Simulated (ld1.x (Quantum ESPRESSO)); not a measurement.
# Plane-wave convergence, ultrasoft potential for Pr (Z = 59)

praseodymium, ultrasoft, made with ld1.x (Quantum ESPRESSO) 7.5 (LDA (PZ), fully relativistic). Core [Xe], reference 4f2 5d0 6s0 6p0 (charge +3). Waves: 6s (bound, empty): rcut 2.85, rcutus 3.45 bohr; 6s channel at -0.55 Ry: rcut 2.85, rcutus 3.45 bohr; 6p (bound, empty): rcut 3.45, rcutus 3.80 bohr; 6p channel at 1.15 Ry: rcut 3.45, rcutus 3.80 bohr; 5d (bound, empty): rcut 2.30, rcutus 2.45 bohr; 5d channel at -0.8 Ry: rcut 2.30, rcutus 2.45 bohr; 4f (bound): rcut 1.45, rcutus 1.75 bohr; 4f channel at 1.2 Ry: rcut 1.45, rcutus 1.75 bohr. Local part: all-electron potential smoothed inside 2.00 bohr (lloc = -1). Core correction: none. Augmentation charge: PSQ, inside the norm-conserving radii.

Open shells are filled in proportion to 2j + 1 (rel_dist='average').

The pseudo-atom Hamiltonian at the reference potential is diagonalised in spherical Bessel functions j_l(qr) that vanish at 20 bohr, with q² up to the cutoff. All-electron valence levels (Ry): 6s -1.5445, 6p1/2 -1.2214, 6p3/2 -1.1728, 5d3/2 -1.7828, 5d5/2 -1.7575, 4f5/2 -2.2292, 4f7/2 -2.1996.

How do the lowest levels (Ry) of each channel move with the cutoff, and are there ghosts?

```tsv
cutoff (Ry)	s #1	s #2	p1/2 #1	p1/2 #2	p3/2 #1	p3/2 #2	p3/2 #3	d3/2 #1	d5/2 #1	f5/2 #1	f7/2 #1	Σ f·Δε (mRy)
8	-8.7559	-1.5445	-1.2215	-0.6180	-1.1728	-0.6022	-0.3728	-1.7161	-1.6951	-0.6968	-0.6968	3031.1
12	-9.7197	-1.5446	-1.2359	-1.2215	-1.7879	-1.1728	-0.6008	-1.7740	-1.7493	-0.7005	-0.7006	3023.6
21	-10.0105	-1.5446	-2.1412	-1.2215	-2.6351	-1.1728	-0.6010	-1.7826	-1.7573	-0.8238	-0.8222	2779.0
30	-10.0274	-1.5446	-2.2491	-1.2215	-2.7302	-1.1728	-0.6010	-1.7828	-1.7574	-2.1127	-2.0833	232.8
40	-10.0292	-1.5446	-2.2573	-1.2215	-2.7372	-1.1728	-0.6010	-1.7828	-1.7575	-2.2223	-2.1927	13.8
50	-10.0292	-1.5446	-2.2582	-1.2215	-2.7380	-1.1728	-0.6010	-1.7828	-1.7575	-2.2283	-2.1987	1.8
70	-10.0292	-1.5446	-2.2583	-1.2215	-2.7380	-1.1728	-0.6010	-1.7828	-1.7575	-2.2290	-2.1994	0.4
90	-10.0293	-1.5446	-2.2583	-1.2215	-2.7380	-1.1728	-0.6010	-1.7828	-1.7575	-2.2292	-2.1995	0.2
400	-10.0293	-1.5446	-2.2583	-1.2215	-2.7380	-1.1728	-0.6010	-1.7828	-1.7575	-2.2292	-2.1996	0.0
```

Result: ghost states, extra bound levels that the all-electron valence spectrum of the same l lacks: s at -136.5 eV, p3/2 at -37.3 eV, p1/2 at -30.7 eV (a true bound ghost makes a file unfit for plane-wave use); 10 mRy is reached at 45 Ry and 1 mRy at 70 Ry.

Test run stopped at test 1 of 7 (negative rho).

Cost: the calculation behind this took 3.9 s of wall time on one thread (processor not recorded).
